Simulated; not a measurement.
All-electron atom: Zr+ in [Kr] 4d2 5s1 (the NIST ground configuration).

Calculated with a radial shooting solver on a logarithmic mesh with Libxc functionals: Dirac Kohn-Sham, PBE, spin-unpolarised, spherical densities, point nucleus; open shells are shared between the two j in proportion to 2j + 1.

Energy parts (hartree):
total: -3598.69368
kinetic: 3719.01653
electron-nucleus: -8675.39777
Hartree: 1471.61211
exchange-correlation: -113.92455

Orbitals (lengths in bohr, moments of r in powers of bohr; <r^-3> diverges for s and p1/2; r(max) is where P^2 peaks):
| orbital | occ. | eigenvalue (hartree) | r(max) | <1/r> | <r^-3> | <r> |
|---|---|---|---|---|---|---|
| 1s1/2 | 2 | -655.0200 | 0.02414 | 41.26 | - | 0.03706 |
| 2s1/2 | 2 | -90.95381 | 0.1371 | 9.341 | - | 0.1623 |
| 2p1/2 | 2 | -83.27772 | 0.1070 | 9.315 | - | 0.1387 |
| 2p3/2 | 4 | -80.12245 | 0.1106 | 8.912 | 2035 | 0.1430 |
| 3s1/2 | 2 | -15.11233 | 0.4084 | 3.161 | - | 0.4583 |
| 3p1/2 | 2 | -12.25500 | 0.3963 | 3.055 | - | 0.4549 |
| 3p3/2 | 4 | -11.75270 | 0.4054 | 2.959 | 327.8 | 0.4654 |
| 3d3/2 | 4 | -6.71658 | 0.3459 | 2.755 | 46.45 | 0.4505 |
| 3d5/2 | 6 | -6.62482 | 0.3486 | 2.730 | 44.48 | 0.4540 |
| 4s1/2 | 2 | -2.24738 | 1.079 | 1.119 | - | 1.213 |
| 4p1/2 | 2 | -1.48235 | 1.163 | 0.9960 | - | 1.347 |
| 4p3/2 | 4 | -1.41719 | 1.189 | 0.9696 | 42.62 | 1.378 |
| 4d3/2 | 0.8 | -0.36995 | 1.575 | 0.6307 | 2.722 | 2.125 |
| 4d5/2 | 1.2 | -0.36477 | 1.588 | 0.6245 | 2.588 | 2.145 |
| 5s1/2 | 1 | -0.36541 | 3.001 | 0.3738 | - | 3.428 |
| 5p1/2 | 0 | -0.23407 | 3.659 | 0.2994 | - | 4.238 |
| 5p3/2 | 0 | -0.22824 | 3.733 | 0.2934 | 3.837 | 4.319 |

The highest occupied level is 4d5/2 at -9.926 eV. For comparison, the ionisation energy in NIST's Atomic Spectra Database is 13.130 eV (measured). In exact Kohn-Sham theory the highest level is minus the ionisation energy, but local and semilocal functionals leave it too shallow, through self-interaction and a potential that decays too fast; potentials with the right tail come closer. The density falls to 0.001 e/bohr^3 at r = 4.48 bohr.

Beside tabulated values, note that spin-unpolarised runs miss the spin-polarisation part of the exchange energy of open shells.

The run behind this took 0.17 s (wall time) on one thread (processor not recorded).
